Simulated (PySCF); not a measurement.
**Removal energies of Rn⁵⁸⁺ from EOM-IP-GCCSD**

Reference: closed-shell Rn⁵⁸⁺, [Ar] 3d10; one electron is removed. Calculated with PySCF 2.14, two-component X2C-1e with screened spin-orbit coupling, an uncontracted even-tempered set (17 s from 6.1 bohr⁻², ratio 2.6; 15 p from 8 bohr⁻², ratio 2.6; 10 d from 8 bohr⁻², ratio 2.6; 5 f from 8.2 bohr⁻², ratio 2.8); frozen [Ar]; the 96 highest virtual spinors dropped; of the others 70 kept and the rest restored at second order. No Breit or QED terms. Binding energies in eV.

```
level  Koopmans  second order  EOM-CCSD
3d3/2    6317.5        6316.7    6316.8
3d5/2    6176.8        6176.3    6176.3
```

For comparison, the ionisation energy of Rn⁵⁸⁺ is 6169 ± 6 eV (theoretical estimate listed by NIST; NIST Atomic Spectra Database, ionization energies).

Cost: the PySCF run behind this took 2.7 s on one thread of Arm Neoverse V2. The host was shared with other jobs, which can slow a run. Work shared with other runs, such as the integrals, isn't counted.
